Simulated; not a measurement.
Results of a calculation; reference values are marked as such.
All-electron atom: At2+ in [Hg] 6p2 7p1 (not the ground configuration). Code: a radial shooting solver on a logarithmic mesh with Libxc functionals. Model: Dirac Kohn-Sham, LDA (Slater exchange, VWN5 correlation), spin-unpolarised, spherical densities, point nucleus; open shells fill j = l - 1/2 first.

Normalised radial functions P(r) = r R(r) (large component), r in bohr:

r	6s1/2	6p1/2
0.002962	0.0849	0.0175
0.003476	0.0908	0.0209
0.004079	0.0960	0.0251
0.004787	0.0999	0.0300
0.005618	0.1021	0.0360
0.006593	0.1018	0.0431
0.007799	0.0980	0.0520
0.009152	0.0902	0.0618
0.01074	0.0773	0.0729
0.0126	0.0587	0.0851
0.01479	0.0340	0.0981
0.01736	0.0034	0.1110
0.02037	-0.0320	0.1227
0.02409	-0.0720	0.1316
0.02827	-0.1087	0.1344
0.03318	-0.1385	0.1289
0.03894	-0.1549	0.1121
0.04569	-0.1509	0.0816
0.05362	-0.1208	0.0368
0.06343	-0.0596	-0.0235
0.07444	0.0217	-0.0868
0.08735	0.1111	-0.1445
0.1025	0.1864	-0.1817
0.1203	0.2209	-0.1825
0.1412	0.1923	-0.1361
0.167	0.0877	-0.0375
0.196	-0.0622	0.0850
0.23	-0.2135	0.1997
0.2699	-0.3044	0.2636
0.3167	-0.2839	0.2418
0.3717	-0.1392	0.1254
0.4396	0.1025	-0.0688
0.5159	0.3307	-0.2612
0.6055	0.4596	-0.3893
0.7105	0.4227	-0.3974
0.8338	0.2130	-0.2669
0.9785	-0.1129	-0.0245
1.148	-0.4595	0.2689
1.358	-0.7414	0.5524
1.594	-0.8689	0.7367
1.871	-0.8472	0.8049
2.195	-0.7096	0.7576
2.576	-0.5144	0.6240
3.023	-0.3215	0.4506
3.576	-0.1658	0.2767
4.196	-0.0740	0.1498
4.924	-0.0272	0.0688
5.779	-0.0080	0.0260
6.782	-0.0018	0.0079
7.958	-0.0003	0.0018
9.414	0.0000	0.0003
11.05	0.0000	0.0000
12.96	0.0000	0.0000
15.21	0.0000	0.0000

6s1/2: eigenvalue -40.880 eV, 5 radial nodes at r = 0.0176, 0.0715, 0.184, 0.411, 0.929 bohr, <r> = 1.86 bohr, 90 % of the charge inside 2.66 bohr. 6p1/2: eigenvalue -29.286 eV, 4 radial nodes at r = 0.0596, 0.176, 0.416, 0.992 bohr, <r> = 2.13 bohr, 90 % of the charge inside 3.08 bohr.

Timing: the run behind this took 0.24 s of wall time on one thread (processor not recorded).
